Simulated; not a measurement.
`[CH3][GeH2][C]#CF`, relaxed with RKS PBE0-D4/def2-TZVP in the Gaussian-basis code of the program from a PBE-D4/def2-SVP geometry. The force threshold is 0.005 eV/Å; the program also tests the step.

The species carries charge 0 and has multiplicity 1.

Start:

```xyz
10

C     0.301    1.455    0.764
Ge    0.739    0.007   -0.487
C    -0.640   -1.310   -0.447
C    -1.523   -2.162   -0.421
F    -2.446   -3.054   -0.396
H     1.097    2.225    0.751
H     0.210    1.051    1.791
H    -0.659    1.926    0.479
H     0.848    0.544   -1.939
H     2.072   -0.683   -0.095
```

| step | energy (eV) | largest force (eV/Å) | largest move (Å) |
| --- | --- | --- | --- |
| 1 | -62413.9335 | 2.133 | 0.000 |
| 2 | -62413.9872 | 0.233 | 0.041 |
| 3 | -62413.9891 | 0.063 | 0.009 |
| 4 | -62413.9892 | 0.047 | 0.014 |
| 5 | -62413.9893 | 0.006 | 0.004 |
| 6 | -62413.9893 | 0.002 | 0.002 |

End:

```xyz
10

C     0.293    1.436    0.759
Ge    0.743    0.009   -0.488
C    -0.628   -1.306   -0.449
C    -1.504   -2.130   -0.413
F    -2.428   -3.001   -0.377
H     1.070    2.202    0.751
H     0.203    1.034    1.768
H    -0.656    1.893    0.475
H     0.847    0.538   -1.928
H     2.063   -0.676   -0.099
```

Run time 13 s (4 threads of an Intel Xeon 6975P-C on a shared host); peak host memory 0.57 GiB.
